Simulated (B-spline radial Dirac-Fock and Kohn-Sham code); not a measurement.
Scattering functions of Es⁹⁷⁺

System: the Es⁹⁷⁺ ion, configuration 1s2.

Method: Dirac-Fock orbitals of the configuration average with a finite nucleus. Computed with a radial finite-basis atomic code. f₀ is the Fourier transform of the spherical electron density, S the Waller-Hartree incoherent function, and s = sin θ/λ. The electron scattering factor follows from the Mott-Bethe formula f_e = 0.023934 Å⁻¹·(Z − f₀)/s².

```tsv
s (Å⁻¹)	f₀	S	f_e (Å)
0	2.000	0.000	–
0.05	2.000	0.000	928.639
0.1	2.000	0.000	232.160
0.15	2.000	0.000	103.182
0.2	2.000	0.000	58.040
0.25	2.000	0.000	37.146
0.3	2.000	0.001	25.796
0.35	2.000	0.001	18.952
0.4	2.000	0.001	14.510
0.45	1.999	0.001	11.465
0.5	1.999	0.002	9.286
0.6	1.999	0.002	6.449
0.7	1.998	0.003	4.738
0.8	1.998	0.004	3.628
0.9	1.998	0.005	2.866
1	1.997	0.006	2.322
1.1	1.996	0.007	1.919
1.2	1.996	0.009	1.612
1.4	1.994	0.012	1.185
1.6	1.992	0.016	0.907
1.8	1.990	0.020	0.717
2	1.988	0.024	0.580
2.5	1.981	0.038	0.372
3	1.973	0.054	0.258
3.5	1.963	0.074	0.190
4	1.952	0.095	0.145
5	1.925	0.146	0.093
6	1.894	0.206	0.065
```

f₀ starts at the number of electrons, 2. The sum of ⟨r²⟩ over the electrons is 0.0004180 bohr². For an ion f_e diverges as s goes to zero, because of the net charge.
